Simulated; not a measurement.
Reactions of BH7OSSi2 (`[SiH3]O[SiH2]BS`).

Computed with an electronic-structure code on PBE0-D4/def2-TZVP structures; ΔE is electronic, products minus reactants. CCSD(T)/CBS is the MP2 limit (def2-TZVPP, def2-QZVPP) plus CCSD(T) − MP2 in def2-TZVPP, frozen cores. This one scheme is used for every species. Scalar relativity is left out up to krypton. One conformer a species, not always the lowest.

```json
{"reaction": "`[SiH3]O[SiH2]BS` + `[CH3][Zn][N](C)C` → `C[SiH2]BS` + `C[N](C)[Zn][O][SiH3]`", "CCSD(T)/CBS(def2) (kcal/mol)": "8.8"}
{"reaction": "`[SiH3]O[SiH2]BS` + `C=S` → disiloxane + `S=CBS`", "CCSD(T)/CBS(def2) (kcal/mol)": "?"}
{"reaction": "`[SiH3]O[SiH2]BS` + `BC[SiH2]O` → `O[SiH2][SiH2]O[SiH3]` + `BCBS`", "CCSD(T)/CBS(def2) (kcal/mol)": "2.4"}
{"reaction": "`[SiH3]O[SiH2]BS` + `O=C[SiH2][SiH3]` → `O=C[SiH2]O[SiH3]` + `[SiH3][SiH2]BS`", "CCSD(T)/CBS(def2) (kcal/mol)": "?"}
{"reaction": "`[SiH3]O[SiH2]BS` + ethanol → `CCOBS` + disiloxane", "CCSD(T)/CBS(def2) (kcal/mol)": "-31.6"}
{"reaction": "`[SiH3]O[SiH2]BS` + `[CH3][AlH][CH2]F` → `FC[SiH2]BS` + `[CH3][AlH][O][SiH3]`", "CCSD(T)/CBS(def2) (kcal/mol)": "-14.3"}
{"reaction": "`[SiH3]O[SiH2]BS` + `FC[SiH2]O[SiH3]` → `FC[SiH2]BS` + `[SiH3]O[SiH2]O[SiH3]`", "CCSD(T)/CBS(def2) (kcal/mol)": "-3.4"}
{"reaction": "`[SiH3]O[SiH2]BS` + silanol → `[SiH3]OBS` + disiloxane", "CCSD(T)/CBS(def2) (kcal/mol)": "?"}
{"reaction": "`[SiH3]O[SiH2]BS` + CH₃SH → `CSBS` + disiloxane", "CCSD(T)/CBS(def2) (kcal/mol)": "-20.5"}
{"reaction": "`[SiH3]O[SiH2]BS` + PH₃ → `PBS` + disiloxane", "CCSD(T)/CBS(def2) (kcal/mol)": "-6.2"}
```

Question: Fill in the missing values. (Best estimate.)

Answer: Computed: `[SiH3]O[SiH2]BS` + `C=S` → disiloxane + `S=CBS`: -5.6 kcal/mol; `[SiH3]O[SiH2]BS` + `O=C[SiH2][SiH3]` → `O=C[SiH2]O[SiH3]` + `[SiH3][SiH2]BS`: -3.0 kcal/mol; `[SiH3]O[SiH2]BS` + silanol → `[SiH3]OBS` + disiloxane: -29.3 kcal/mol.

Largest T1 diagnostic: 0.017, for `S=CBS`.

Wall-clock times of runs on species here (4 to 15 atoms): PBE0-D4/def2-TZVPP single point (26 runs), 0.35 to 9.6 s each on 2 to 4 threads, plus one NVIDIA H100 GPU for one of the runs; PBE0-D4/def2-TZVP vibrational analysis (20 runs), 7.5 s to 5.5 min each on 2 to 4 threads, plus one NVIDIA H100 GPU for 2 of the runs. They ran on various AMD EPYC, Arm Neoverse and Intel Xeon processors (where recorded). Some hosts and some GPUs were shared with other jobs. The program was a development build.
